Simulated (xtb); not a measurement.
C3H9BO, SMILES COB(C)C. All values are semi-empirical tight-binding results from xtb (GFN2-xTB unless named), good for trends rather than for accurate numbers. Geometry: GFN2-xTB. One conformer was computed; it need not be the lowest.

The geometry has at least one imaginary mode, so it is a saddle point at that level.

The orbital gap is 5.88 eV, the dipole moment is 1.48 D and the static polarisability (D4 model) comes out as 55.9 bohr³. The solvation energy, GFN2-xTB/ALPB(water) comes out as -0.9 kcal/mol and the solvation energy, GFN2-xTB/ALPB(ether) is -4.5 kcal/mol.

Problem. Give the IR lines (harmonic; lines under 4 % of the strongest left out, lines within 3 cm⁻¹ merged). (Estimate from the structure and the level; the computed values follow.)

Solution. ν (cm⁻¹): 921 (m), 1054 (w), 1120 (m), 1155 (m), 1330 (vs), 1383 (w), 1414 (w), 2959 (w), 2969 (w), 2977 (w), 3005 (w), 3015 (w), 3023 (w), 3034 (w), 3054 (m) (against the strongest line: vs over 80 %, s over 45 %, m over 15 %, w over 4 %, vw less). 1 imaginary mode(s) remain.
